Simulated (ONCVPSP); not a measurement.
How hard is this uranium ONCV potential?

```json
{"Element": "uranium", "Generator": "ONCVPSP 4.0.1", "Type": "optimised norm-conserving Vanderbilt (ONCV)", "Functional": "PBEsol", "Relativity": "scalar-relativistic", "Frozen core": "[Xe] 4f14 5d10", "Valence charge": "14", "Reference configuration": "5f3 6s2 6p6 6d1 7s2", "Partial waves": "6s+7s: rc 2.60 bohr, ncon 5, nbas 9, qcut 5.6 1/bohr, 2 projectors; 6p: rc 3.10 bohr, ncon 3, nbas 7, qcut 4.4 1/bohr, 2 projectors, debl 2.4 Ha; 6d: rc 3.50 bohr, ncon 4, nbas 9, qcut 4.4 1/bohr, 2 projectors, debl 0.4 Ha; 5f: rc 1.60 bohr, ncon 4, nbas 9, qcut 10.1 1/bohr, 2 projectors, debl 1.8 Ha", "Local potential": "polynomial inside 1.15 bohr (lpopt 5, dvloc0 0 Ha)", "Core correction": "Teter function, fcfact 1.5, rcfact 1.35"}
```

Task: For each optimised wave give the share of its norm inside rc, the residual kinetic energy above qcut (Ha) and the cutoffs (Ha) for errors of 10, 1, 0.1 and 0.01 mHa per electron.

Result:

```json
{"wave": "6s", "norm inside rc": "0.980", "residual KE": "1.0e-06", "10 mHa": "8.2", "1 mHa": "10.6", "0.1 mHa": "12.6", "0.01 mHa": "14.1"}
{"wave": "7s", "norm inside rc": "0.119", "residual KE": "8.4e-07", "10 mHa": "6.5", "1 mHa": "9.8", "0.1 mHa": "12.1", "0.01 mHa": "13.8"}
{"wave": "6p", "norm inside rc": "0.965", "residual KE": "3.0e-08", "10 mHa": "3.8", "1 mHa": "5.0", "0.1 mHa": "6.2", "0.01 mHa": "7.0"}
{"wave": "p projector 2", "norm inside rc": "0.186", "residual KE": "4.8e-06", "10 mHa": "3.9", "1 mHa": "5.0", "0.1 mHa": "6.3", "0.01 mHa": "8.6"}
{"wave": "6d", "norm inside rc": "0.642", "residual KE": "7.2e-09", "10 mHa": "3.4", "1 mHa": "4.9", "0.1 mHa": "6.2", "0.01 mHa": "7.2"}
{"wave": "d projector 2", "norm inside rc": "0.233", "residual KE": "1.4e-08", "10 mHa": "3.6", "1 mHa": "5.0", "0.1 mHa": "6.2", "0.01 mHa": "7.3"}
{"wave": "5f", "norm inside rc": "0.658", "residual KE": "6.2e-06", "10 mHa": "34.1", "1 mHa": "40.6", "0.1 mHa": "45.6", "0.01 mHa": "49.8"}
{"wave": "f projector 2", "norm inside rc": "0.075", "residual KE": "8.4e-06", "10 mHa": "32.2", "1 mHa": "40.0", "0.1 mHa": "45.8", "0.01 mHa": "51.2"}
```

The occupied waves need 41 Ha and 46 Ha for 1 and 0.1 mHa. Note: ghosts flagged at negative energy: s at -249.5 eV, p at -38.4 eV; GHOST(+) flagged for d at 23.3 eV. A true bound ghost makes a file unfit for plane-wave use. 1 of 4 tests not solved or not reliable.

The ONCVPSP run behind this took 6.3 s on one thread (processor not recorded).
